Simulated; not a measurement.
The bohrium ion Bh+, 106 electrons, occupied as [Rn] 5f12 6d3 7s2 7p3 (not the ground configuration).

Method: scalar-relativistic Kohn-Sham, PBE, spin-unpolarised, spherical densities, point nucleus; computed with a radial shooting solver on a logarithmic mesh with Libxc functionals.

Energy parts (Ry):
| part | energy |
|---|---|
| total | -83129.8181 |
| kinetic | 107307.1921 |
| electron-nucleus | -218927.1077 |
| Hartree | 29739.0099 |
| exchange-correlation | -1248.9124 |

Orbitals (lengths in bohr, moments of r in powers of bohr; r(90%) holds 90 % of the orbital's charge):
orbital,occ.,eigenvalue (Ry),<r^4>,r(90%)
1s,2,-12555.92,8.163e-08,0.0201
2s,2,-2502.159,0.00001027,0.0704
2p,6,-1928.886,0.00001161,0.0725
3s,2,-663.3386,0.0003642,0.171
3p,6,-509.5531,0.0005121,0.187
3d,10,-409.1124,0.0004077,0.177
4s,2,-186.1232,0.006887,0.355
4p,6,-136.3669,0.01076,0.397
4d,10,-98.09384,0.01311,0.419
4f,14,-61.21459,0.01237,0.414
5s,2,-47.72621,0.1037,0.695
5p,6,-31.41198,0.1846,0.804
5d,10,-17.75456,0.3257,0.930
5f,12,-5.13199,0.9501,1.21
6s,2,-9.44692,1.916,1.44
6p,6,-5.15028,4.616,1.80
6d,3,-1.76327,19.19,2.58
7s,2,-1.60173,58.05,3.40
7p,3,-0.79227,208.8,4.69

The highest occupied level is 7p at -10.779 eV. Summed over all electrons, <r^2> = 91.21 bohr^2, which gives a Langevin (diamagnetic) susceptibility term of -72.2 x 10^-6 cm^3/mol.

Cost: the calculation behind this needed 0.28 s on one thread (processor not recorded).
